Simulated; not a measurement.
Isomers of C4H4N2, B3LYP-D3(BJ)/def2-TZVP minima; one conformer of each, the lowest of an xTB search, which can miss the lowest at this level.

A: c1ccnnc1

B: c1cncnc1

C: c1cnccn1

Programs: an electronic-structure code (Gaussian basis) for Hartree–Fock, density functionals and correlated methods.

Order them by electronic energy (lowest first) at the level B97M-V/def2-TZVPP.

B (0.000 eV), C (0.186 eV), A (0.953 eV)

The program is an electronic-structure code.
